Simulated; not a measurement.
CH9NSi2 (`[SiH3]CN[SiH3]`). The species carries charge 0 and has multiplicity 1.

```xyz
13

Si    1.0340   -0.7699    1.7503
C     0.3867    0.4703    0.4857
N    -0.6414   -0.1295   -0.3491
Si   -0.9935    0.4307   -1.9351
H     1.7382   -1.8864    1.0689
H     1.9594   -0.1107    2.7118
H    -0.1242   -1.3284    2.5032
H     0.0569    1.3902    0.9920
H     1.2322    0.7647   -0.1475
H    -1.3783   -0.5808    0.1696
H    -2.0218   -0.4751   -2.5086
H     0.2571    0.3913   -2.7399
H    -1.5054    1.8336   -2.0013
```

Task: List the harmonic frequencies (cm⁻¹, unscaled) at PBE0-D4/def2-TZVP. (Best estimate.)

Result: the program gave: 52, 122, 137, 196, 225, 392, 507, 568, 689, 701, 748, 824, 884, 915, 922, 939, 947, 959, 986, 1141, 1194, 1269, 1409, 1468, 2172, 2208, 2215, 2219, 2232, 2235, 2983, 3058, 3620.

Task: Is this a minimum?

Result: Yes, all 33 modes are real.

Task: Give the ideal-gas thermochemistry at 298.15 K and 1 bar (rigid rotor, harmonic oscillator; point group C1, symmetry number 1).

Result: Zero-point energy 246.0 kJ/mol; H(298) − E = 268.5 kJ/mol; entropy 355.2 J/(mol·K), of which translation 165.1, rotation 110.7, vibration 79.3; G(298) − E = 162.6 kJ/mol. Modes under 100 cm⁻¹ are hindered rotations or soft bends, so the harmonic entropy is rough.

Wall-clock times of runs on this molecule (13 atoms): PBE0-D4/def2-TZVP relaxation, 31 s; PBE0-D4/def2-TZVP vibrational analysis, 2.1 min. They ran on 4 threads of Intel Xeon Platinum 8488C. The hosts were shared, and the program was a development build.
